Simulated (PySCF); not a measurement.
**Ge2H6O**

The system: Ge2H6O, a small molecule; neutral, singlet. The structure, one conformer, was relaxed in the gas phase by PBE0-D3(BJ)/def2-SVP. No frequency run checks that it is a minimum.

SMILES: [GeH3][O][GeH3]

```xyz
9

Ge   -0.860   -0.655    1.182
O    -0.634    0.476   -0.170
Ge    0.765    0.681   -1.246
H    -0.706   -2.102    0.668
H     0.196   -0.367    2.269
H    -2.281   -0.403    1.708
H     0.998   -0.626   -2.034
H     0.406    1.839   -2.188
H     2.015    1.015   -0.404
```
(Å; atoms numbered from 1)

Shieldings: GIAO PBE0/pcSseg-2. Shifts are against computed references at the same level: H TMS (σ 31.24 ppm). Core levels by delta-SCF with SCAN, pcX-2 on the ionised atom and pcseg-1 elsewhere, spin-free X2C; from the vacuum level, for chosen atoms.

Problem. Give the shieldings and core levels atom by atom.

Solution. 
| atoms | bonded to | σ (ppm) | δ (ppm) | core level (eV) |
| --- | --- | --- | --- | --- |
| Ge1 Ge3 | 1 O + 3 H | 1406.4 | - | - |
| O2 | 2 Ge | 352.8 | - | 1s 536.97 |
| H4 H5 H6 | 1 Ge | 26.12 | 5.13 | - |
| H7 H8 H9 | 1 Ge | 26.12 | 5.13 | - |

Values are those of this one static structure, with the three H of a rotating XH3 group averaged; atoms that internal rotation interchanges would show their mean in an NMR spectrum.

Problem. By CAM-B3LYP/def2-SVPD (TDDFT singlets, Tamm-Dancoff triplets, ionisation by delta-SCF), where does absorption start, and what does vertical ionisation take?

Solution. The lowest singlet lies at 6.54 eV (f 0.003), the strongest of the first 6 at 8.03 eV (f 0.129), the lowest triplet at 6.12 eV; vertical ionisation takes 10.37 eV.

Shieldings and excitations lack spin-orbit coupling, which matters at and next to atoms heavier than Zn.

Run times: 3 timed runs behind this (inputs of 9 atoms) needed 5.1 to 49 s of wall time each, on one thread of Arm Neoverse V1. Among them: PBE0/pcSseg-2 NMR shielding, 35 s; TDDFT CAM-B3LYP/def2-SVPD, 49 s. Each time covers all that its run computed. The hosts were shared, so the times are rough.
